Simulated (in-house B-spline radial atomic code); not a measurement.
Neutral astatine: [Xe] 4f14 5d10 6s2 6p5

All numbers are computed (Dirac-Kohn-Sham LDA PW92, spherical fractional occupations; Fermi nucleus of rms radius 5.53912 fm) with a radial B-spline atomic code at the basis-set limit, not measured.

Z_r = [3n² - l(l+1)]/(2<r>); Z_e = n√(-2ε); the last column is Slater's effective charge. Values are occupation-weighted means over j. An effective charge above Z reflects the relativistic contraction of the inner shells.

```tsv
shell	electrons	ε (eV)	<r> (bohr)	Z_r	Z_e	Slater
1s	2	-95598	0.0153	98.03	83.82	84.70
2s	2	-17318	0.06363	94.29	71.35	80.85
2p	6	-14937	0.05817	85.95	66.27	80.85
3s	2	-4224.2	0.1654	81.60	52.86	73.75
3p	6	-3536.9	0.1673	74.73	48.37	73.75
3d	10	-2778.7	0.1529	68.69	42.87	63.85
4s	2	-993.77	0.3634	66.04	34.19	57.25
4p	6	-765.4	0.3869	59.45	30.00	57.25
4d	10	-486.86	0.4068	51.62	23.93	45.85
4f	14	-193.89	0.4183	43.03	15.10	34.45
5s	2	-185.74	0.789	47.53	18.47	27.35
5p	6	-118.75	0.8917	40.93	14.77	27.35
5d	10	-39.483	1.126	30.64	8.52	13.85
6s	2	-19.495	1.953	27.65	7.18	7.60
6p	5	-7.0712	2.624	20.20	4.33	7.60
```

The least bound orbital is 6p3/2 at -6.064 eV, and it is also the most diffuse (<r> = 2.753 bohr).

Spin-orbit splittings of the orbital energies (j = l + 1/2 above j = l - 1/2 when positive): 2p 2597 eV, 3p 585.3 eV, 3d 123.2 eV, 4p 146.4 eV, 4d 27.32 eV, 4f 6.499 eV, 5p 30.07 eV, 5d 3.937 eV, 6p 3.023 eV.

For the 1s electron the small component carries 10.6 % of the norm, the zero-frequency Breit interaction raises the level by 388 eV, self-energy by 255.6 eV, and vacuum polarisation lowers it by 57.11 eV.

The density falls to 0.001 bohr⁻³ at 4.667 bohr; Σ<r²> = 76.491 bohr² gives, by the non-relativistic formula and without the paramagnetism of open shells, a Langevin diamagnetic susceptibility of -60.58×10⁻⁶ cm³/mol.

Time and hardware: the calculation behind this needed 3.1 s of wall time on one thread (processor not recorded).
